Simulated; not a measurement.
Problem. Coulomb parameter of the 4f shell of the praseodymium ion Pr3+ in the model configuration [Xe] 4f0.5 6p1.5, as a second difference U = [E(n + 0.5) + E(n - 0.5) - 2 E(n)] / (0.5)^2 with all orbitals relaxed. "Bare": the charge of the atom changes with n. "Screened": the 6p shell takes up the change at fixed total charge, which measures U(4f,4f) + U(6p,6p) - 2 U(4f,6p). All-electron calculation, scalar-relativistic Kohn-Sham, r2SCAN, spin-unpolarised, spherical densities, finite nucleus; meta-GGA in the generalised Kohn-Sham scheme; Fermi nuclear charge, rms radius 4.8919 fm. Program: a radial shooting solver on a logarithmic mesh with Libxc functionals. Estimate both.

Solution. U(bare) = 19.570 eV, U(screened by 6p) = 9.632 eV, against the Slater integral F0(4f,4f) = 27.567 eV with frozen orbitals.

Timing: 5 timed runs behind this needed 0.16 to 0.18 s of wall time each (median 0.17 s), on one thread (processor not recorded).
